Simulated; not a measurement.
Neutral copernicium, configuration [Rn] 5f14 6d9.75 7s2 7p0.25 (fractional occupations, a model configuration). Calculated with a radial shooting solver on a logarithmic mesh with Libxc functionals: Dirac Kohn-Sham, LDA (Slater exchange, Perdew-Wang correlation), spin-unpolarised, spherical densities, finite nucleus; open shells fill j = l - 1/2 first; Fermi nuclear charge, rms radius 6.07 fm (estimated from 0.836 A^(1/3) + 0.57 fm).

Normalised radial functions P(r) = r R(r) (large component), r in bohr:

```
   r/bohr * 6p3/2, o 7p1/2 (the largest magnitude, 1.07, reaches the edge; | marks zero, & curves that meet)
0.0007405                             &
0.0008759                             &
 0.001036                             &
 0.001226                             &
  0.00145                             &
 0.001715                             &
 0.002029                             *o
   0.0024                             *o
 0.002839                             *o
 0.003359                             |&
 0.003973                             |&
   0.0047                             |&
  0.00556                             |&
 0.006524                             |o*
 0.007718                             |o*
  0.00913                             | o*
   0.0108                             | o*
  0.01278                             | o *
  0.01511                             | o  *
  0.01788                             | o  *
  0.02115                             | o   *
  0.02502                             |o    *
  0.02959                             |o   *
  0.03501                             o   *
  0.04141                            o| *
  0.04899                            o*
  0.05795                          *o |
  0.06855                       *   o |
  0.08109                     *     o |
  0.09592                      *     o|
   0.1135                        *    o
   0.1342                             * o
   0.1588                             |  o *
   0.1878                             |  o      *
   0.2222                             | o       *
   0.2628                            o|     *
   0.3109                          o* |
   0.3678                   *     o   |
   0.4351              *           o  |
   0.5147                *            o
   0.6088                         *   |  o
   0.7202                             |     o  *
    0.852                             |      o            *
    1.008                             |   o                     *
    1.192                             o                          *
    1.399                        o    |                      *
    1.655                   o         |                *
    1.958                o            |          *
    2.316              o              |     *
     2.74              o              |  *
    3.241               o             |*
    3.834                 o           *
    4.535                    o        *
    5.364                       o     *
    6.346                         o   *
    7.507                           o *
     8.88                            o*
     10.5                            o*
    12.43                             &
     14.7                             &
    17.39                             &
```

6p3/2: eigenvalue -53.444 eV, 4 radial nodes at r = 0.0486, 0.135, 0.300, 0.642 bohr, <r> = 1.23 bohr, 90 % of the charge inside 1.76 bohr. 7p1/2: eigenvalue -3.214 eV, 5 radial nodes at r = 0.0356, 0.109, 0.249, 0.524, 1.19 bohr, <r> = 3.23 bohr, 90 % of the charge inside 4.97 bohr.

The run behind this took 0.49 s of wall time on one thread (processor not recorded).
